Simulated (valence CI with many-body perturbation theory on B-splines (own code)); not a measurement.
# Energy levels of Cn⁴¹⁺

Computed by configuration interaction combined with many-body perturbation theory (CI+MBPT): three valence electrons over a frozen Dirac-Fock core [Xe] 4f14, a basis of 9 s, 9 p, 10 d, 8 f, 5 g, 3 h, 1 i functions for each j, with the one-electron correlation potential Σ1, the two-electron term Σ2, the three-electron term Σ3, Breit, model QED; selected CI, second order for the rest (own B-spline code, finite nucleus).

The last digits are not significant, and no measured levels were compared; by estimate large intervals hold to a few tenths of a per cent, small ones and those within an open d or f shell to about a per cent. The list stops below the first excitations out of the core. Only levels of the ground parity were solved; by the run's estimate the other parity begins above the list, which can be wrong where configurations are misplaced. The start configuration was taken from a lighter ion of the sequence.

Levels 1 to 19 of 19, with energies above the lowest level, (5d3/2^3) J=3/2. "Leading %" is the weight of the configuration and term that name the level; weights of strongly mixed levels are sums over their largest components and can fall short. In the jj column 3d3/2^4 stands for four electrons in 3d with j = 3/2. Lifetimes count E1, E2, E3, M1 and M2 decay at the calculated energies, and are blank where another channel may lead or the interval is too uncertain; long ones can be off by a factor of two.

| No. | Configuration | Term | J | E (cm⁻¹) | Leading % | Second component | g | Lifetime | Leading jj |
| --- | --- | --- | --- | --- | --- | --- | --- | --- | --- |
| 1 | 5d3 | 2D | 3/2 | 0 | 42 | 40 % 5d3 4F | 0.756 |  | 5d3/2^3 (99 %) |
| 2 | 5d3 | 4F | 5/2 | 305230 | 79 | 19 % 5d3 2D | 1.064 | 1.62 μs | 5d3/2^2 5d5/2 (100 %) |
| 3 | 5d3 | 4P | 3/2 | 318700 | 38 | 34 % 5d3 4F | 1.160 | 2.09 μs | 5d3/2^2 5d5/2 (100 %) |
| 4 | 5d3 | 2H | 9/2 | 333320 | 50 | 40 % 5d3 2G | 1.028 | 9210 s | 5d3/2^2 5d5/2 (100 %) |
| 5 | 5d3 | 4P | 1/2 | 333430 | 56 | 44 % 5d3 2P | 1.783 | 5.50 μs | 5d3/2^2 5d5/2 (100 %) |
| 6 | 5d3 | 2G | 7/2 | 333990 | 50 | 26 % 5d3 4F | 1.035 | 476 μs | 5d3/2^2 5d5/2 (99 %) |
| 7 | 5d3 | 2D | 5/2 | 395490 | 51 | 25 % 5d3 2F | 1.209 | 21.9 μs | 5d3/2^2 5d5/2 (99 %) |
| 8 | 5d3 | 4F | 7/2 | 633580 | 72 | 26 % 5d3 2G | 1.142 | 950 ns | 5d3/2 5d5/2^2 (100 %) |
| 9 | 5d3 | 4F | 9/2 | 648220 | 48 | 40 % 5d3 2H | 1.134 | 1.61 μs | 5d3/2 5d5/2^2 (99 %) |
| 10 | 5d3 | 4P | 3/2 | 657870 | 40 | 36 % 5d3 2D | 1.102 | 870 ns | 5d3/2 5d5/2^2 (100 %) |
| 11 | 5d3 | 2P | 1/2 | 665720 | 56 | 44 % 5d3 4P | 1.546 | 1.28 μs | 5d3/2 5d5/2^2 (100 %) |
| 12 | 5d3 | 4P | 5/2 | 666410 | 49 | 29 % 5d3 2D | 1.338 | 1.49 μs | 5d3/2 5d5/2^2 (99 %) |
| 13 | 5d3 | 2H | 11/2 | 672970 | 100 |  | 1.087 | 4.19 μs | 5d3/2 5d5/2^2 (100 %) |
| 14 | 5d3 | 2F | 7/2 | 693240 | 74 | 24 % 5d3 2G | 1.080 | 3.29 μs | 5d3/2 5d5/2^2 (99 %) |
| 15 | 5d3 | 2F | 5/2 | 693700 | 44 | 44 % 5d3 2D | 1.076 | 2.60 μs | 5d3/2 5d5/2^2 (99 %) |
| 16 | 5d3 | 2D | 3/2 | 745900 | 84 | 12 % 5d3 2P | 0.854 | 1.92 μs | 5d3/2 5d5/2^2 (99 %) |
| 17 | 5d3 | 2G | 9/2 | 976480 | 47 | 42 % 5d3 4F | 1.179 | 839 ns | 5d5/2^3 (100 %) |
| 18 | 5d3 | 2P | 3/2 | 1008400 | 45 | 36 % 5d3 2D | 1.173 | 811 ns | 5d5/2^3 (99 %) |
| 19 | 5d3 | 2D | 5/2 | 1034700 | 57 | 21 % 5d3 2F | 1.180 | 726 ns | 5d5/2^3 (99 %) |

The ionisation energy to 5d2 3F_2 of the next ion comes out as 1536 eV. All 19 levels together are meant to be complete up to 1067800 cm⁻¹.

The calculation behind this took 2 min on one thread of AMD EPYC 7R43 (Zen 3). The host was shared with other jobs, which can slow a run.
